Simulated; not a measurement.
A nudged elastic band was laid between two geometries of Cl3HSn (5 atoms, charge 0, multiplicity 1).

Computed with an electronic-structure code, UKS PBE-D4/def2-SVP.

```yaml
movable_images: 7
climbing_image: yes
spring: 5.0 eV/Å²
optimiser: quadratic models (default)
start_path: through a guess of the saddle point
force_threshold: 0.05 eV/Å
iteration_limit: 60
end_points: relaxed
```

Image 0:

```xyz
5
Properties=species:S:1:pos:R:3
Sn 0.620 1.233 0.314
Cl 1.230 -0.740 -1.152
H -0.740 -0.638 -1.050
Cl -1.856 -0.003 -0.574
Cl 0.746 0.147 2.461
```

Image 8:

```xyz
5
Properties=species:S:1:pos:R:3
Sn 0.366 1.319 0.381
Cl 1.051 -0.922 -1.354
H -0.292 -0.791 -1.163
Cl -1.797 0.231 -0.335
Cl 0.673 0.163 2.471
```

Q: What changes between the two ends?

A: Bonds broken: H3–Cl4. Bonds formed: Cl2–H3.  The two ends are copies of one structure, up to a mirror image or an exchange of like atoms.

Q: What energy profile does the band end with?

A: It converged. The highest image is number 4 of 0 to 8, 0.7 kcal/mol above the ends, which have the same energy within 2 meV. A vibrational analysis at the climbing image gives one clearly imaginary mode, 156i cm⁻¹: a first-order saddle point. The orbitals stay closed-shell, which can raise the energy where a bond breaks towards radicals; this wasn't checked here.

```json
{"image": "0", "path coordinate (Å)": "0.00", "energy (kcal/mol)": "0.0", "H3–Cl4 (Å)": "1.37", "Cl2–H3 (Å)": "1.98"}
{"image": "1", "path coordinate (Å)": "0.10", "energy (kcal/mol)": "0.1", "H3–Cl4 (Å)": "1.39", "Cl2–H3 (Å)": "1.88"}
{"image": "2", "path coordinate (Å)": "0.20", "energy (kcal/mol)": "0.3", "H3–Cl4 (Å)": "1.43", "Cl2–H3 (Å)": "1.78"}
{"image": "3", "path coordinate (Å)": "0.30", "energy (kcal/mol)": "0.6", "H3–Cl4 (Å)": "1.49", "Cl2–H3 (Å)": "1.67"}
{"image": "4", "path coordinate (Å)": "0.40", "energy (kcal/mol)": "0.7", "H3–Cl4 (Å)": "1.57", "Cl2–H3 (Å)": "1.58"}
{"image": "5", "path coordinate (Å)": "0.50", "energy (kcal/mol)": "0.6", "H3–Cl4 (Å)": "1.67", "Cl2–H3 (Å)": "1.49"}
{"image": "6", "path coordinate (Å)": "0.61", "energy (kcal/mol)": "0.3", "H3–Cl4 (Å)": "1.78", "Cl2–H3 (Å)": "1.43"}
{"image": "7", "path coordinate (Å)": "0.71", "energy (kcal/mol)": "0.1", "H3–Cl4 (Å)": "1.89", "Cl2–H3 (Å)": "1.39"}
{"image": "8", "path coordinate (Å)": "0.82", "energy (kcal/mol)": "0.0", "H3–Cl4 (Å)": "2.00", "Cl2–H3 (Å)": "1.36"}
```

Q: What is the geometry of the highest image?

A: 
```xyz
5
Properties=species:S:1:pos:R:3
Sn 0.480 1.269 0.330
Cl 1.078 -0.820 -1.240
H -0.479 -0.652 -1.047
Cl -1.769 0.058 -0.491
Cl 0.691 0.145 2.447
```

Q: What are the harmonic wavenumbers there?

A: 156i, 75, 88, 209, 336, 348, 683, 759, 1084 cm⁻¹.

The band took 10 iterations and of the order of 5 core-minutes.

The run took 2.4 min on 2 threads of Arm Neoverse V2, with other jobs on the host, peak memory 0.16 GiB.
